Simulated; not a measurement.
Task: Spin polarisation of the 5d6 shell in Os. Start: [Xe] 4f14 5d(up 3, down 3) 6s2; electrons of 5d are moved from spin down to spin up, other shells keep equal spins. Method: scalar-relativistic Kohn-Sham, PBE, spin-polarised, spherical densities, finite nucleus; Fermi nuclear charge, rms radius of each element as measured or else 0.836 A^(1/3) + 0.57 fm; computed with a radial shooting solver on a logarithmic mesh with Libxc functionals. Estimate the energy gained and the exchange splitting at a moment of 4 Bohr magnetons.

Result: At moment 4 the spin-polarisation energy is -2.423 eV and the 5d exchange splitting 2.432 eV, that is 0.608 eV per Bohr magneton; E = -I m^2/4 would give I = 0.606 eV.

Timing: two timed runs behind this took 0.31 s of wall time each, on one thread (processor not recorded).
